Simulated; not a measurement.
Am XXXVI, configuration [Kr] 4d10 4f14 (the NIST ground configuration). Calculated with a radial shooting solver on a logarithmic mesh with Libxc functionals: scalar-relativistic Kohn-Sham, LB94 model potential, spin-polarised, spherical densities, finite nucleus; Fermi nuclear charge, rms radius 5.9048 fm.

Normalised radial functions P(r) = r R(r), r in bohr:

```
   r/bohr * 5s (the largest magnitude, 1.65, reaches the edge; | marks zero)
 0.001487                             |   *
  0.00169                             |   *
 0.001921                             |   *
 0.002183                             |    *
 0.002481                             |    *
  0.00282                             |    *
 0.003205                             |    *
 0.003642                             |     *
  0.00414                             |     *
 0.004705                             |     *
 0.005348                             |     *
 0.006078                             |     *
 0.006908                             |    *
 0.007851                             |    *
 0.008923                             |   *
  0.01014                             |  *
  0.01162                             | *
  0.01321                             |*
  0.01501                             *
  0.01706                           * |
  0.01939                         *   |
  0.02204                        *    |
  0.02504                      *      |
  0.02846                     *       |
  0.03235                     *       |
  0.03677                     *       |
  0.04179                     *       |
   0.0475                       *     |
  0.05398                          *  |
  0.06135                             |*
  0.06973                             |   *
  0.07925                             |       *
   0.0908                             |          *
   0.1032                             |           *
   0.1173                             |          *
   0.1333                             |      *
   0.1515                             |*
   0.1722                       *     |
   0.1957                 *           |
   0.2224             *               |
   0.2528            *                |
   0.2873                *            |
   0.3266                        *    |
   0.3712                             |    *
   0.4218                             |               *
   0.4794                             |                      *
   0.5449                             |                          *
   0.6193                             |                         *
   0.7096                             |                    *
   0.8064                             |              *
   0.9166                             |        *
    1.042                             |   *
    1.184                             | *
    1.346                             |*
    1.529                             *
    1.738                             *
```

5s (empty): eigenvalue -1334.9 eV, 4 radial nodes at r = 0.0145, 0.0601, 0.155, 0.348 bohr, <r> = 0.567 bohr, 90 % of the charge inside 0.788 bohr.

Timing: the run behind this took 0.3 s on one thread (processor not recorded).
